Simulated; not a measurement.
Spin states of NiO, started linear. Each multiplicity (1, 3, 5) was relaxed separately from this start (or a copy with other small noise):

```xyz
2

Ni     0.0209    -0.0046    -0.8323
O     -0.0209     0.0046     0.8323
```

Charge 0. Energies are electronic, without zero-point terms. Only these multiplicities were tried. The multiplicity alone is fixed; the spatial state is the one that the search reached.

Results with PBE0/def2-TZVP (unrestricted):

| state | ΔE (kcal/mol) | <S²> | point group | bonding | Hessian |
|---|---|---|---|---|---|
| broken-symmetry M_S = 0 state | 8.9 | 1.01 | C∞v | same bonds | minimum |
| triplet | 0.0 | 2.04 | C∞v | same bonds | minimum |
| quintet | 27.8 | 6.01 | C∞v | same bonds | minimum |

- broken-symmetry M_S = 0 state: Distances (Å): Ni1–O2 1.666.
- triplet: Bonds (Å): Ni1–O2 1.613.
- quintet: Distances (Å): Ni1–O2 1.731.

broken-symmetry M_S = 0 state: With <S²> = 1.01, this M_S = 0 solution mixes singlet and triplet and is not a pure singlet.
